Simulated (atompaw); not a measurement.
**How hard is this radium PAW (atompaw) potential?**

```json
{"Element": "radium (Ra)", "Generator": "atompaw 4.2.0.5", "Type": "PAW", "Functional": "LDA (PW92)", "Relativity": "scalar-relativistic", "Frozen core": "[Xe] 4f14 5d10", "Valence charge": "10", "Reference configuration": "6s2 6p6 6d0 7s2 7p0", "Partial waves": "6s (bound): rc 1.85 bohr; 7s (bound): rc 3.00 bohr; 6p (bound): rc 3.00 bohr; 7p (bound, empty): rc 3.00 bohr; 6d (bound, empty): rc 1.35 bohr; 6d channel at 0.65 Ry: rc 1.35 bohr", "Local potential": "bessel scheme, radius 2.75 bohr", "Core correction": "smooth core density matched at 2.55 bohr", "Augmentation charge": "gaussian compensation charge, radius 2.20 bohr; PAW radius 3.00 bohr; waves and projectors: custom rrkj vanderbiltortho"}
```

The pseudo-atom Hamiltonian at the reference potential is diagonalised in spherical Bessel functions j_l(qr) that vanish at 20 bohr, with q² up to the cutoff. All-electron valence levels (Ry): 6s -2.5864, 7s -0.2514, 6p -1.2276, 7p -0.0777, 6d -0.1053.

Q: How do the lowest levels (Ry) of each channel move with the cutoff, and are there ghosts?

A:

```csv
cutoff (Ry),s #1,s #2,s #3,p #1,p #2,p #3,d #1,d #2,f #1,f #2,Σ f·Δε (mRy)
8,-2.5854,-0.2472,0.0044,-1.2266,-0.0740,0.0563,-0.1367,0.0441,0.0859,0.1860,16.5
10,-2.5855,-0.2508,0.0035,-1.2274,-0.0760,0.0553,-0.1651,0.0392,0.0859,0.1860,4.5
12,-2.5855,-0.2513,0.0034,-1.2274,-0.0772,0.0546,-0.2394,0.0272,0.0859,0.1860,3.1
15,-2.5855,-0.2513,0.0034,-1.2276,-0.0775,0.0544,-0.4623,-0.0036,0.0859,0.1860,2.1
18,-2.5858,-0.2514,0.0033,-1.2276,-0.0775,0.0544,-1.0374,-0.0448,0.0859,0.1860,1.2
21,-2.5860,-0.2514,0.0033,-1.2276,-0.0776,0.0544,-1.3636,-0.0573,0.0859,0.1860,0.8
25,-2.5861,-0.2514,0.0033,-1.2276,-0.0776,0.0544,-1.5858,-0.0649,0.0859,0.1860,0.5
30,-2.5861,-0.2514,0.0033,-1.2276,-0.0776,0.0544,-1.7578,-0.0723,0.0859,0.1860,0.4
400,-2.5863,-0.2514,0.0033,-1.2277,-0.0776,0.0544,-2.3490,-0.1053,0.0859,0.1860,0.0
```

Result: ghost state, extra bound levels that the all-electron valence spectrum of the same l lacks: d at -32.0 eV (a true bound ghost makes a file unfit for plane-wave use); 10 mRy is reached at 10 Ry and 1 mRy at 21 Ry.

The cutoffs count occupied waves only; the empty 6d level needs 55 Ry at the loose tolerance.

The atompaw run behind this took 24 s on one thread (processor not recorded).
